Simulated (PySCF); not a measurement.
**Computed properties of Al(H)3(SH2) (AlH5S), SMILES S.[AlH3] (of its parts, which are bonded in the computed structure), neutral, multiplicity 1**

Al(H)3(SH2) (AlH₅S), SMILES S.[AlH3] (of its parts, which are bonded in the computed structure), neutral, multiplicity 1. Coordinates come from a PBE0-D3(BJ)/def2-TZVP optimisation. One conformer was computed; it need not be the lowest. All values are computed for the isolated molecule unless a solvent is named; none is compared with measurement here.

**Structure.** The optimised structure has Cs symmetry. All 15 harmonic modes at PBE0-D3(BJ)/def2-TZVP (PySCF) are real, so it is a minimum.

**Vibrations.** The strongest infrared lines (harmonic, unscaled, degenerate partners summed) lie at 721 cm⁻¹ (550 km/mol, H 93 %), 1883 cm⁻¹ (276 km/mol, H 95 %), 1876 cm⁻¹ (267 km/mol, H 95 %). The softest mode is at 130 cm⁻¹ and the zero-point energy is 23.8 kcal/mol.

**Electronic structure.** HF/def2-TZVPD (PySCF) places the frontier levels at -10.96 and 0.94 eV, a gap of 11.90 eV, and gives a dipole moment of 3.75 D and a mean polarisability of 53.6 bohr³.

**Excitations.** TDA-ωB97X/def2-SVPD (PySCF) has S1 at 6.69 eV (185 nm, f = 0.004, weak); the most intense of the 10 singlets computed lies at 7.76 eV (f = 0.20). T1 (TDA) is at 6.36 eV, 0.33 eV under S1. No vertical singlet excitation falls in the visible range (under 3.1 eV).

**NMR.** GIAO shifts at B3LYP/pcSseg-2 (PySCF) (non-relativistic, atoms alike by connectivity averaged): ¹H from 2.5 to 4.4 ppm against TMS.
